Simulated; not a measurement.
All-electron atom: the astatine ion At+ in [Hg] 6p4. Calculated with a radial shooting solver on a logarithmic mesh with Libxc functionals: Dirac Kohn-Sham, exchange-only LDA, spin-unpolarised, spherical densities, point nucleus; open shells fill j = l - 1/2 first.

Normalised radial functions P(r) = r R(r) (large component), r in bohr:

r	5p3/2	5d5/2	5f5/2
0.003027	0.0155	0.0002	0.0000
0.004338	0.0290	0.0006	0.0000
0.006218	0.0529	0.0016	0.0000
0.008913	0.0930	0.0041	0.0000
0.01288	0.1564	0.0109	0.0000
0.01846	0.2390	0.0270	0.0000
0.02646	0.3194	0.0624	0.0000
0.03792	0.3370	0.1313	0.0001
0.05435	0.1993	0.2407	0.0003
0.07853	-0.1371	0.3588	0.0008
0.1126	-0.4529	0.3628	0.0019
0.1613	-0.3223	0.1061	0.0036
0.2312	0.3345	-0.3506	0.0053
0.3341	0.6820	-0.5496	0.0051
0.4789	-0.0497	-0.0758	0.0018
0.6864	-1.0571	0.7174	-0.0041
0.9839	-1.1491	1.0681	-0.0105
1.422	-0.5445	0.7795	-0.0167
2.038	-0.1237	0.3334	-0.0247
2.92	-0.0117	0.0806	-0.0401
4.186	-0.0003	0.0094	-0.0701
6.048	0.0000	0.0004	-0.1228
8.669	0.0000	0.0000	-0.1947
12.43	0.0000	0.0000	-0.2575
17.81	0.0000	0.0000	-0.2419
25.73	0.0000	0.0000	-0.1270
36.88	0.0000	0.0000	-0.0288
52.86	0.0000	0.0000	-0.0019

5p3/2: eigenvalue -115.54 eV, 3 radial nodes at r = 0.0688, 0.196, 0.471 bohr, <r> = 0.921 bohr, 90 % of the charge inside 1.32 bohr. 5d5/2: eigenvalue -44.778 eV, 2 radial nodes at r = 0.176, 0.496 bohr, <r> = 1.14 bohr, 90 % of the charge inside 1.70 bohr. 5f5/2 (empty): eigenvalue -0.896 eV, 1 radial node at r = 0.541 bohr, <r> = 16.0 bohr, 90 % of the charge inside 23.9 bohr.

Cost: the run behind this took 0.26 s of wall time on one thread of Arm Neoverse N1. The host was shared with other jobs, which can slow a run.
